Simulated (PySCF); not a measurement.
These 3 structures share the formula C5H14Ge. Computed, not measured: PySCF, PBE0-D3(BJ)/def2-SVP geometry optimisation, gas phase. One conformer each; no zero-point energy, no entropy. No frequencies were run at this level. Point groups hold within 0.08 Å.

Task: Order them by energy at this level, lowest first, and give relative energies in kcal/mol.
A. `[H][Ge]([H])([CH3])[C](C)(C)C` (GeH2Me(tBu))
B. GeH2Me(nBu), `[H][Ge]([H])([CH3])[CH2]CCC`
C. GeEtMe3, `C[CH2][Ge]([CH3])([CH3])[CH3]`

Result: C (0.0), A (11.3), B (11.7).

Neighbours under 2.5 kcal/mol apart ([H][Ge]([H])([CH3])[C](C)(C)C and [H][Ge]([H])([CH3])[CH2]CCC) can change places with a better method, another conformer or zero-point energy.

```tsv
SMILES	E (Eh)	E rel (kcal/mol)	dipole (D)	point group	A, B, C (MHz)
C[CH2][Ge]([CH3])([CH3])[CH3]	-2275.08804	0.0	0.06	–	2828, 1716, 1714
[H][Ge]([H])([CH3])[C](C)(C)C	-2275.07004	11.3	0.71	near Cs	3288, 1613, 1458
[H][Ge]([H])([CH3])[CH2]CCC	-2275.06939	11.7	0.76	C1	6272, 817.1, 766.6
```

Task: How do the relative energies change in single points at B3LYP/pcSseg-1 (pcSseg-2 on Ge) (no added dispersion term) on the same geometries?

Result: 
| SMILES | PBE0-D3(BJ)/def2-SVP (kcal/mol) | B3LYP/pcSseg-1 (pcSseg-2 on Ge) (kcal/mol) | shift |
| --- | --- | --- | --- |
| C[CH2][Ge]([CH3])([CH3])[CH3] | 0.0 | 0.0 | 0.0 |
| [H][Ge]([H])([CH3])[C](C)(C)C | 11.3 | 15.0 | +3.7 |
| [H][Ge]([H])([CH3])[CH2]CCC | 11.7 | 13.3 | +1.6 |

Each column counts from its own lowest isomer. The lowest isomer stays, but the order above it changes; the largest shift is 3.7 kcal/mol.

Wall-clock times with 20 atoms in the input: B3LYP/pcSseg-1 Ge:pcSseg-2 NMR shielding (3 runs), 36 s to 1.8 min each; PBE0-D3(BJ)/def2-SVP geometry optimisation (3 runs), 96 s to 3.7 min each. They ran on one thread of various AMD EPYC and Intel Xeon processors. Each time covers all that its run computed. The hosts were shared with other jobs.
